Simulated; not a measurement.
PBE against B3LYP (VWN5) for C2H5AlO (SMILES C=C[O][AlH2]), multiplicity 1. Each level is taken at its own relaxed geometries (where no basis is named, def2-TZVP; correlated levels with the program's default frozen cores; DFT functionals carry a dispersion term only where D3 is named).

The structure compared is the lowest at B3LYP (VWN5) among those that both levels reach and that pass the checks made (modes over 15 cm⁻¹, clear bonding, no singlet with degenerate open orbitals and, where defined, T1 under 0.022 for singlets or 0.03 for open shells and <S²> within 0.1 of the pure value). Its geometry at B3LYP (VWN5):

```xyz
9

C     -1.8490    -0.2606     0.5508
C     -0.6363    -0.4501     0.0439
O      0.3383     0.4876     0.0766
Al     1.9547     0.6179    -0.4441
H     -2.1234     0.6727     1.0249
H     -2.5853    -1.0493     0.4938
H     -0.3655    -1.3917    -0.4323
H      2.6119    -0.6150    -1.1746
H      2.6544     1.9885    -0.1392
```
Charge 0, spin multiplicity 1.

```
quantity                                                                                                                                  PBE  B3LYP (VWN5)    MP2  PBE − B3LYP (VWN5)
--------------------------------------------------------------------------------------------------------------------------------------  -----  ------------  -----  ------------------
lost C–O, Al–H, Al–H; formed C–Al, O–H, O–H (bonds: 1 Al–C, 1 Al–O, 1 C–C, 3 C–H, 2 H–O) (C1) above [CH2][CH][O][AlH2] (Cs) (kcal/mol)   33.1          36.5      -                -3.4
mean Al–H bond (Å)                                                                                                                      1.587         1.573  1.570              +0.015
mean C–C bond (Å)                                                                                                                       1.337         1.328  1.333              +0.009
mean C–H bond (Å)                                                                                                                       1.093         1.084  1.084              +0.009
mean O–Al bond (Å)                                                                                                                      1.721         1.703  1.711              +0.017
mean O–C bond (Å)                                                                                                                       1.359         1.353  1.357              +0.006
highest mode (cm⁻¹)                                                                                                                      3190          3248   3307                 -58
harmonic zero-point energy (kcal/mol)                                                                                                   36.43         37.55  37.98               -1.12
```

A dash: that level gave no like point that passes the checks.

Energy differences are electronic, without zero-point terms. The ab initio and DFT runs are restricted. MP2 started from a stationary point reached with B3LYP (VWN5)/def2-TZVP. Only some starts were tried; other isomers or loose complexes may lie lower. Modes are matched by rank, not by symmetry. 

B3LYP (VWN5) is itself an approximate functional, so these are differences between two approximations. Differences are taken before rounding.
The multiplicity was held at 1; other spin states were not compared, and one may lie lower.
Bonds are judged by distance (1.2 times the sum of covalent radii, 1.32 for bridging hydrogen, 1.5 where pieces are held stiffly; atoms across a flat four-ring of two O, N, S or halogen bridges, and doubly bridged s-block atoms, are not joined).
